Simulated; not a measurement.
TaCp2(NCO)2 (C₁₂H₁₀N₂O₂Ta), 27 atoms. Hardware: 2 threads of AMD EPYC 7R13 on a shared host and a share (18 GiB) of an NVIDIA H100 80GB HBM3.

In the def2 sets Ta takes a core potential; there is no spin–orbit coupling. Correlated methods freeze 16 core orbitals; core or outer-core shells of Ta are correlated, in sets that lack core-valence functions. Single mean-field runs in def2-TZVP are fitted with def2-universal-jkfit.

(1) How many basis functions does each of these runs have, and roughly what does it cost? ωB97M-V/def2-TZVP, charge 0 doublet, energy, from earlier orbitals; PBE-D4/def2-SVP, charge 0 doublet, relaxation, 19 steps; PBE0-D4/def2-TZVP, charge 1 triplet at the geometry of the charge 0 doublet, energy; BHLYP-D4/def2-TZVP, charge 1 triplet at the geometry of the charge 0 doublet, energy, from earlier orbitals; PBE0-D4/def2-TZVP, charge -1 singlet at the geometry of the charge 0 doublet, energy; RPA@PBE/def2-SVP, charge 0 doublet, energy, from earlier orbitals; PBE-D4/def2-SVP, charge 0 doublet, energy, from earlier orbitals; CAM-B3LYP-D4/def2-TZVP, charge 0 doublet, energy, from earlier orbitals; PBE-D4/def2-TZVP, charge -1 singlet at the geometry of the charge 0 doublet, energy, from earlier orbitals; PBE0-D4/def2-TZVP, charge 0 doublet, energy and forces, from earlier orbitals; PBE-D4/def2-TZVP, charge 1 triplet at the geometry of the charge 0 doublet, energy, from earlier orbitals; BHLYP-D4/def2-TZVP, charge -1 singlet at the geometry of the charge 0 doublet, energy, from earlier orbitals.

Results:

(1) Other jobs shared the machine, so times can vary by a factor of up to 3.

```json
{"run": "PBE0-D4/def2-TZVP, charge -1 singlet at the geometry of the charge 0 doublet, energy", "functions": "596", "fitting or Cholesky vectors": "1615", "wall time": "3.2 s", "peak host memory (GiB)": "1.1"}
{"run": "BHLYP-D4/def2-TZVP, charge -1 singlet at the geometry of the charge 0 doublet, energy, from earlier orbitals", "functions": "596", "fitting or Cholesky vectors": "1615", "wall time": "3.6 s", "peak host memory (GiB)": "1"}
{"run": "PBE-D4/def2-TZVP, charge -1 singlet at the geometry of the charge 0 doublet, energy, from earlier orbitals", "functions": "596", "fitting or Cholesky vectors": "1615", "wall time": "4.1 s", "peak host memory (GiB)": "1"}
{"run": "PBE-D4/def2-SVP, charge 0 doublet, energy, from earlier orbitals", "functions": "306", "fitting or Cholesky vectors": "3410", "wall time": "7 s", "peak host memory (GiB)": "1.1"}
{"run": "PBE-D4/def2-TZVP, charge 1 triplet at the geometry of the charge 0 doublet, energy, from earlier orbitals", "functions": "596", "fitting or Cholesky vectors": "1615", "wall time": "7 s", "peak host memory (GiB)": "1.3"}
{"run": "BHLYP-D4/def2-TZVP, charge 1 triplet at the geometry of the charge 0 doublet, energy, from earlier orbitals", "functions": "596", "fitting or Cholesky vectors": "1615", "wall time": "7.5 s", "peak host memory (GiB)": "1.3"}
{"run": "PBE0-D4/def2-TZVP, charge 1 triplet at the geometry of the charge 0 doublet, energy", "functions": "596", "fitting or Cholesky vectors": "1615", "wall time": "9.1 s", "peak host memory (GiB)": "1.3"}
{"run": "CAM-B3LYP-D4/def2-TZVP, charge 0 doublet, energy, from earlier orbitals", "functions": "596", "fitting or Cholesky vectors": "1615", "wall time": "10 s", "peak host memory (GiB)": "1.1"}
{"run": "RPA@PBE/def2-SVP, charge 0 doublet, energy, from earlier orbitals", "functions": "306", "fitting or Cholesky vectors": "3115", "wall time": "10 s", "peak host memory (GiB)": "1.7"}
{"run": "PBE0-D4/def2-TZVP, charge 0 doublet, energy and forces, from earlier orbitals", "functions": "596", "fitting or Cholesky vectors": "1615", "wall time": "10 s", "peak host memory (GiB)": "1.3"}
{"run": "ωB97M-V/def2-TZVP, charge 0 doublet, energy, from earlier orbitals", "functions": "596", "fitting or Cholesky vectors": "1615", "wall time": "14 s", "peak host memory (GiB)": "1.6"}
{"run": "PBE-D4/def2-SVP, charge 0 doublet, relaxation, 19 steps", "functions": "306", "fitting or Cholesky vectors": "3410", "wall time": "76 s", "peak host memory (GiB)": "1"}
```
